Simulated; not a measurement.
PBE against PBE0 for C3H10Al2 (SMILES [AlH2][CH2]C[CH2][AlH2]), multiplicity 1. Each level is taken at its own relaxed geometries (where no basis is named, def2-TZVP; DFT functionals carry a dispersion term only where D3 is named).

The structure compared is the lowest at PBE0 among those that both levels reach and that pass the checks made (modes over 15 cm⁻¹, clear bonding, no singlet with degenerate open orbitals and, where defined, T1 under 0.022 for singlets or 0.03 for open shells and <S²> within 0.1 of the pure value). Its geometry at PBE0:

```xyz
15

Al    -1.4201    -2.0260    -0.4829
C     -1.3802    -0.4932     0.7405
C     -0.0121     0.1831     0.8443
C      0.4911     0.7251    -0.4938
Al     2.2105     1.6705    -0.4877
H     -1.7216    -0.8355     1.7291
H     -2.1352     0.2353     0.4171
H     -0.0789    -2.8313    -0.7907
H     -2.7789    -2.5211    -1.1476
H     -0.0470     0.9995     1.5768
H      0.7197    -0.5288     1.2440
H     -0.2588     1.3992    -0.9342
H      0.5882    -0.0940    -1.2271
H      2.7905     2.2555    -1.8486
H      3.0325     1.8616     0.8608
```
Charge 0, spin multiplicity 1.

At PBE another end (CH6Al2 + C2H4, closest contact C···Al 2.39 Å; C1) lies 0.9 kcal/mol lower; it is left out because it fails a check (borderline bonding).

```tsv
quantity	PBE	PBE0	PBE − PBE0
mean Al–H bond (Å)	1.602	1.592	+0.010
mean C–Al bond (Å)	1.974	1.962	+0.012
mean C–C bond (Å)	1.538	1.529	+0.009
mean C–H bond (Å)	1.107	1.099	+0.008
highest mode (cm⁻¹)	2977	3061	-84
harmonic zero-point energy (kcal/mol)	65.58	67.64	-2.05
```

The ab initio and DFT runs are restricted. Only some starts were tried; other isomers or loose complexes may lie lower. Modes are matched by rank, not by symmetry. 

PBE0 is itself an approximate functional, so these are differences between two approximations. Differences are taken before rounding.
Bonds are judged by distance (1.2 times the sum of covalent radii, 1.32 for bridging hydrogen, 1.5 where pieces are held stiffly; atoms across a flat four-ring of two O, N, S or halogen bridges, and doubly bridged s-block atoms, are not joined).
